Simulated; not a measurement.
Species: Rn III. Configuration: [Xe] 4f14 5d9.5 6s2 6p4 6d0.5 (fractional occupations, a model configuration). Method: scalar-relativistic Kohn-Sham, PBE, spin-polarised, spherical densities, finite nucleus; open shells are filled with parallel spins first (spin-orbit coupling, left out, can overturn this in heavy ions); Fermi nuclear charge, rms radius 5.6915 fm; computed with a radial shooting solver on a logarithmic mesh with Libxc functionals.

Radial electron density D(r) = 4 pi r^2 rho(r):

```
   r/bohr * D(r) (the largest magnitude, 164, reaches the edge; | marks zero)
0.0006852 |  *
0.0008041 |   *
0.0009436 |    *
 0.001099 |     *
 0.001289 |      *
 0.001513 |        *
 0.001775 |          *
 0.002083 |             *
 0.002445 |               *
 0.002846 |                  *
  0.00334 |                      *
  0.00392 |                         *
   0.0046 |                             *
 0.005398 |                                 *
 0.006334 |                                    *
 0.007374 |                                      *
 0.008654 |                                       *
  0.01016 |                                        *
  0.01192 |                                       *
  0.01398 |                                     *
  0.01641 |                                    *
  0.01926 |                                   *
  0.02242 |                                    *
  0.02631 |                                       *
  0.03088 |                                            *
  0.03623 |                                                  *
  0.04252 |                                                      *
   0.0499 |                                                      *
  0.05809 |                                                   *
  0.06817 |                                              *
     0.08 |                                           *
  0.09388 |                                            *
   0.1102 |                                                 *
   0.1293 |                                                    *
   0.1505 |                                                *
   0.1766 |                                        *
   0.2073 |                               *
   0.2432 |                              *
   0.2854 |                                 *
   0.3349 |                                   *
   0.3899 |                               *
   0.4576 |                      *
    0.537 |               *
   0.6302 |           *
   0.7395 |         *
   0.8678 |        *
    1.018 |      *
    1.186 |    *
    1.391 |  *
    1.633 | *
    1.916 | *
    2.248 |*
    2.639 |*
    3.072 *
    3.605 *
     4.23 *
    4.964 *
    5.825 *
    6.836 *
    7.958 *
    9.339 *
```

D(r) has 4 maxima, at r = 0.00976, 0.0464, 0.129, 0.327 bohr, and minima at 0.0193, 0.0826, 0.232 bohr, inside which lie 1.87, 10.94, 30.04 electrons.

Cost: the calculation behind this took 0.49 s (wall time) on one thread (processor not recorded).
